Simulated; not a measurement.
Consider the isomerisation: `BC(F)C[SiH3]` → `B[Si](C)(C)F`.

Program: an electronic-structure code. Geometries: PBE0-D4/def2-TZVP. ΔE: electronic, gas phase. CCSD(T)/CBS adds triple-zeta CCSD(T) − MP2 to the extrapolated MP2 energy (def2 sets, frozen cores). DFT in def2-TZVPP. B3LYP here is the variant with VWN-RPA as its local correlation; programs differ in this. One conformer a species, not always the lowest.

`BC(F)C[SiH3]`:

Z-matrix (Å, degrees):
```
C
F 1 1.396
C 1 1.543 2 109.6
B 1 1.542 2 115.2 3 107.1
H 1 1.092 2 107.1 3 -118.7
Si 3 1.891 1 111.7 2 -35.0
H 3 1.092 1 109.8 2 -155.9
H 3 1.102 1 112.2 2 85.1
H 4 1.194 1 119.4 2 -21.4
H 4 1.195 1 118.8 2 166.5
H 6 1.481 3 111.7 1 72.0
H 6 1.485 3 109.4 1 -50.5
H 6 1.488 3 107.6 1 -168.8
```

`B[Si](C)(C)F`:

Z-matrix (Å, degrees):
```
Si
C 1 1.869
C 1 1.869 2 110.8
B 1 2.010 2 110.7 3 123.2
F 1 1.616 2 106.8 3 -116.0
H 2 1.093 1 110.7 3 -62.1
H 2 1.092 1 111.7 3 177.4
H 2 1.094 1 110.1 3 57.5
H 3 1.093 1 110.7 2 62.1
H 3 1.092 1 111.7 2 -177.4
H 3 1.093 1 110.1 2 -57.5
H 4 1.199 1 119.4 2 -61.5
H 4 1.196 1 123.9 2 118.5
```

```csv
level,ΔE (kJ/mol),difference from CCSD(T)/CBS
PBE0-D4,-243.3,9.5
ωB97X-V,-241.6,11.2
ωB97M-V,-242.6,10.2
r2SCAN,-247.5,5.3
PBE0,-243.5,9.3
B3LYP,-245.2,7.6
HF/def2-TZVPP,-253.2,-0.4
CCSD(T)/def2-TZVPP,-246.8,6.0
SCS-MP2/def2-QZVPP,-253.0,-0.2
MP2/CBS(def2),-259.1,-6.3
CCSD(T)/CBS,-252.8,0
```

Largest T1 diagnostic among the species: 0.012.

From PBE to PBE0 (25 % exact exchange), in def2-TZVPP and without D4, ΔE moves by −6.9 kJ/mol.

CCSD(T)/CBS has its own doubt, a few kJ/mol and more with outer-core shells, so smaller differences from it don't rank the levels.

Wall times of runs on species here (13 atoms): PBE0-D4/def2-TZVPP single point (2 runs), 2.5 to 6.5 s each; wB97X-V/def2-TZVPP single point (2 runs), 7 to 14 s each; B97M-V/def2-TZVPP single point, 19 s; MP2/def2-QZVPP single point (2 runs), 20 to 49 s each; CCSD(T)/def2-TZVPP single point (2 runs), 2.7 to 6.1 min each; PBE0-D4/def2-TZVP vibrational analysis, 5.4 min. They ran on 4 threads of Arm Neoverse V2 (where recorded). Some hosts were shared with other jobs. The program was a development build.
